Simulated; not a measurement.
Ideal-gas functions of H$_{2}$InO (`[OH][InH]`) radical at 400 K and 1 bar, from a frequency run at PBE0-D4/def2-TZVP.

Molar mass 132.83 g/mol, point group Cs (symmetry number 1), electronic degeneracy 2, moments of inertia 3.188, 62.199, 65.387 u Å². Harmonic wavenumbers (cm⁻¹, unscaled): 349, 405, 564, 734, 1584, 3895.

Use S(trans) = R[1.5 ln M + 2.5 ln T − 1.1517]; rotational temperatures θ = 24.2544 K / I; S(rot) = R[ln(√π/σ · √(T³/θAθBθC)) + 1.5]; for each mode x = 1.438777 ν̃/T, S = R[x/(eˣ − 1) − ln(1 − e⁻ˣ)] and H = RT x/(eˣ − 1); 1 cm⁻¹ = 0.0119627 kJ/mol; R = 8.31446 J/(mol·K).

By hand: the entropy, in J/(mol·K).

Translation 175.9. Rotation: θ = 7.608, 0.3899, 0.3709 K, giving 91.6. Vibration, mode by mode: 6.95, 5.88, 3.73, 2.30, 0.19, 0.00, in all 19.0. Electronic 5.8. Sum 292.3 J/(mol·K).

By hand: H − E and G − E in kJ/mol, counted from the electronic energy.

Zero-point energy ½ × 7531 × 0.0119627 = 45.0; thermal vibration 4.9; translation, rotation and pV give 4 RT = 13.3. H − E = 63.2 kJ/mol, and G − E = 63.2 − 400 × 292.3/1000 = -53.7 kJ/mol.

Vibration gives 7 % of the entropy.

Wall times of runs on this molecule (4 atoms): PBE0-D4/def2-TZVP relaxation, 8.5 s; PBE0-D4/def2-TZVP vibrational analysis, 26 s. They ran on 2 threads (processor not recorded). The program was a development build.
